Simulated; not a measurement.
A made-up structure of CH₅BOSi, singlet:

```xyz
9
angstrom
B 0.2661 0.8618 0.1875
O 0.6139 1.7595 -0.7596
C -0.1259 -0.4126 -0.1106
Si -0.5776 -1.5887 1.0599
H 0.8776 2.6388 -0.4463
H 0.5895 1.5037 -1.6950
H -0.1372 -0.6534 -1.1738
H -0.5843 -1.3291 2.5115
H -0.9773 -2.9221 0.5766
```

It is relaxed with PBE-D4/def2-SVP and then PBE0-D4/def2-TZVP. Atoms count as bonded within 1.22 times the sum of their covalent radii (H–H: 0.88 Å). The end point is not checked to be a true minimum.

Does its bonding change? (Judge from chemistry; the calculation decides.)

By the calculation: Yes. Formed: B1–Si4; broken: none.

Where it ends: The first stage lowers the energy by 2.97 eV in 20 steps. It ends as CH₅BOSi ([OH2][B]1[CH][SiH2]1):
B1  (-0.062, 0.338, -0.182)
O2  (0.055, 1.788, -0.701)
C3  (0.397, -0.907, -0.624)
Si4  (-0.538, -1.057, 0.972)
H5  (0.069, 2.432, 0.020)
H6  (0.829, 1.900, -1.274)
H7  (0.915, -1.529, -1.339)
H8  (0.162, -1.399, 2.247)
H9  (-1.881, -1.709, 1.031)
(Å)

Labels in which every atom is bracketed show which atoms are joined, not bond orders.

For scale, one of the runs: PBE0-D4/def2-TZVP relaxation, 160 basis functions, launched by `dft run in.yaml --threads 2 --pin off --events-out ev --progress --plain --max-ram 4352MiB`. Hardware: 2 CPU threads of an Arm Neoverse V1, shared host. Wall time about 31 s.
